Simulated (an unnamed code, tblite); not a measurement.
Species of one formula, C2H6AlN (singlet), each relaxed with PBE-D4/def2-SVP in the unnamed code.

The xTB rows come from tblite. Correlated methods freeze 8 core orbitals.

Other spin states weren't relaxed.

A: Al(NCMe)H3 (C2H6AlN)

```tsv
atom	x (Å)	y (Å)	z (Å)
Al1	-2.114	1.170	-0.039
C2	0.682	-0.375	0.018
C3	1.949	-1.079	0.036
N4	-0.337	0.190	0.002
H5	2.359	-1.095	1.065
H6	2.673	-0.572	-0.633
H7	1.808	-2.122	-0.312
H8	-2.469	0.985	-1.603
H9	-1.619	2.628	0.445
H10	-2.932	0.270	1.022
```

B: Al(CNMe)H3 (C2H6AlN)

```xyz
10

Al    0.488    2.016    1.281
C     0.073    0.295    0.181
C    -0.447   -1.846   -1.173
N    -0.163   -0.677   -0.435
H     0.218   -1.906   -2.057
H    -1.502   -1.830   -1.513
H    -0.287   -2.741   -0.538
H    -0.588    1.824    2.471
H     0.166    3.131    0.156
H     2.042    1.734    1.628
```

Q: Estimate which lies lowest at each level, and how far above it the others are (kJ/mol).

A: 
| level | A | B |
| --- | --- | --- |
| GFN1-xTB | 0.0 | 131.9 |
| GFN2-xTB | 0.0 | 99.3 |
| HF/STO-3G | 0.0 | 96.2 |
| HF/def2-TZVP | 0.0 | 84.2 |
| HF/def2-TZVPP | 0.0 | 84.2 |
| PBE-D4/def2-SVP | 0.0 | 84.7 |
| PBE-D4/def2-TZVP | 0.0 | 87.5 |
| r2SCAN-D4/def2-TZVP | 0.0 | 91.1 |
| PBE0-D4/def2-SVP | 0.0 | 85.0 |
| PBE0-D4/def2-TZVP | 0.0 | 87.6 |
| CAM-B3LYP-D4/def2-TZVP | 0.0 | 89.1 |
| ωB97M-V/def2-TZVP | 0.0 | 88.5 |
| MP2/def2-TZVP | 0.0 | 103.9 |
| MP2/def2-TZVPP | 0.0 | 103.7 |
| CCSD/def2-TZVPP | 0.0 | 93.7 |
| CCSD(T)/def2-TZVPP | 0.0 | 93.9 |
Point groups (tolerance 0.1 Å): A not assigned, B C3v.

Time and hardware: timed runs behind this (inputs of 10 atoms), on Arm Neoverse V1. Among them: CCSD(T)/def2-TZVPP single point in the unnamed code (2 runs), 84 to 87 s each on 2 threads. Each time covers all that its run computed. The hosts were shared with other jobs. The unnamed code was a development build.
